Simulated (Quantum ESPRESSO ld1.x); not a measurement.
ld1.x (Quantum ESPRESSO 7.5) input

```
 &input
    atom='Am',
    iswitch=1,
    rel=1,
    lsd=1,
    dft='SLA-VWN',
    config='[Kr] 4d10 4f13',
    verbosity='high',
    prefix='ld1',
    max_out_wfc=37,
    file_charge='ld1.rho',
 /
```

Command: `OMP_NUM_THREADS=1 ld1.x < ld1.in > ld1.out`

Output:

```
     Program LD1 v.7.5 starts

     --------------------------- All-electron run ----------------------------

     scalar relativistic calculation

     atomic number is 95.00
     dft =SLA-VWN   lsd =1 sic =0 latt =0  beta=0.20 tr2=1.0E-14
     Exchange-correlation= SLA-VWN
                           (   1   2   0   0   0   0   0)
     mesh =2145 r(mesh) =  99.29777 a.u. xmin = -8.00 dx = 0.00800
     1 Ry =  13.60569312 eV, c = 137.03599908

     n l     nl                  e(Ry)          e(Ha)          e(eV)
     1 0     1S 1( 1.00)   -9318.730902930   -4659.365451465-126787.7929610
     2 0     2S 1( 1.00)   -1835.261162206    -917.630581103 -24970.0001735
     2 1     2P 1( 3.00)   -1521.790360558    -760.895180279 -20705.0126433
     3 0     3S 1( 1.00)    -531.549180425    -265.774590212  -7232.0950286
     3 1     3P 1( 3.00)    -445.159134735    -222.579567367  -6056.6985781
     4 0     4S 1( 1.00)    -197.876544247     -98.938272124  -2692.2475373
     4 1     4P 1( 3.00)    -169.136618839     -84.568309420  -2301.2209318
     3 2     3D 1( 5.00)    -374.548931357    -187.274465679  -5095.9978196
     4 2     4D 1( 5.00)    -141.942396806     -70.971198403  -1931.2246921
     4 3     4F 1( 7.00)    -114.077172705     -57.038586352  -1552.0990042
     1 0     1S 2( 1.00)   -9318.731158774   -4659.365579387-126787.7964420
     2 0     2S 2( 1.00)   -1835.254980075    -917.627490038 -24969.9160613
     2 1     2P 2( 3.00)   -1521.784684072    -760.892342036 -20704.9354108
     3 0     3S 2( 1.00)    -531.451053679    -265.725526839  -7230.7599462
     3 1     3P 2( 3.00)    -445.054984798    -222.527492399  -6055.2815460
     4 0     4S 2( 1.00)    -197.736027633     -98.868013816  -2690.3357113
     4 1     4P 2( 3.00)    -169.005967463     -84.502983731  -2299.4433293
     3 2     3D 2( 5.00)    -374.465674534    -187.232837267  -5094.8650528
     4 2     4D 2( 5.00)    -141.814301500     -70.907150750  -1929.4818667
     4 3     4F 2( 6.00)    -113.932325492     -56.966162746  -1550.1282574

     final scf error:  8.0E-15 reached in  26 iterations

     Etot =  -59445.822834 Ry,  -29722.911417 Ha, -808801.622923 eV
     Total magnetization:    1.00 Bohr mag.

     Ekin =   71232.839983 Ry,   35616.419991 Ha,  969172.161085 eV
     Encl = -146308.019534 Ry,  -73154.009767 Ha,-1990622.015219 eV
     Eh   =   16505.779898 Ry,    8252.889949 Ha,  224572.576049 eV
     Exc  =    -876.423180 Ry,    -438.211590 Ha,  -11924.344837 eV

     normalization and overlap integrals

     s(1S/1S) =  1.000000  <r> =   0.0130  <r2> =    0.0002  r(max) =   0.0076
     s(1S/2S) = -0.058827
     s(1S/3S) = -0.025687
     s(1S/4S) = -0.013302
     s(2S/2S) =  1.000000  <r> =   0.0545  <r2> =    0.0035  r(max) =   0.0459
     s(2S/3S) = -0.017041
     s(2S/4S) = -0.008379
     s(2P/2P) =  1.000000  <r> =   0.0513  <r2> =    0.0032  r(max) =   0.0397
     s(2P/3P) = -0.012700
     s(2P/4P) = -0.005998
     s(3S/3S) =  1.000000  <r> =   0.1406  <r2> =    0.0226  r(max) =   0.1298
     s(3S/4S) = -0.006259
     s(3P/3P) =  1.000000  <r> =   0.1455  <r2> =    0.0246  r(max) =   0.1340
     s(3P/4P) = -0.005132
     s(4S/4S) =  1.000000  <r> =   0.2998  <r2> =    0.1013  r(max) =   0.2865
     s(4P/4P) =  1.000000  <r> =   0.3223  <r2> =    0.1177  r(max) =   0.3079
     s(3D/3D) =  1.000000  <r> =   0.1324  <r2> =    0.0205  r(max) =   0.1097
     s(3D/4D) = -0.003808
     s(4D/4D) =  1.000000  <r> =   0.3298  <r2> =    0.1247  r(max) =   0.3079
     s(4F/4F) =  1.000000  <r> =   0.3153  <r2> =    0.1143  r(max) =   0.2624
     s(1S/1S) =  1.000000  <r> =   0.0130  <r2> =    0.0002  r(max) =   0.0076
     s(1S/2S) = -0.058828
     s(1S/3S) = -0.025691
     s(1S/4S) = -0.013298
     s(2S/2S) =  1.000000  <r> =   0.0545  <r2> =    0.0035  r(max) =   0.0459
     s(2S/3S) = -0.017043
     s(2S/4S) = -0.008377
     s(2P/2P) =  1.000000  <r> =   0.0513  <r2> =    0.0032  r(max) =   0.0397
     s(2P/3P) = -0.012702
     s(2P/4P) = -0.005996
     s(3S/3S) =  1.000000  <r> =   0.1406  <r2> =    0.0226  r(max) =   0.1298
     s(3S/4S) = -0.006258
     s(3P/3P) =  1.000000  <r> =   0.1455  <r2> =    0.0246  r(max) =   0.1340
     s(3P/4P) = -0.005132
     s(4S/4S) =  1.000000  <r> =   0.2998  <r2> =    0.1013  r(max) =   0.2865
     s(4P/4P) =  1.000000  <r> =   0.3224  <r2> =    0.1178  r(max) =   0.3079
     s(3D/3D) =  1.000000  <r> =   0.1324  <r2> =    0.0205  r(max) =   0.1097
     s(3D/4D) = -0.003806
     s(4D/4D) =  1.000000  <r> =   0.3299  <r2> =    0.1247  r(max) =   0.3079
     s(4F/4F) =  1.000000  <r> =   0.3154  <r2> =    0.1145  r(max) =   0.2624

     ------------------------ End of All-electron run ------------------------
```

Run on one thread of a shared host, so times are rough (Intel(R) Xeon(R) Processor @ 2.60GHz): 0.84 s of CPU time, 0.87 s wall, 26 iterations on 2145 mesh points.
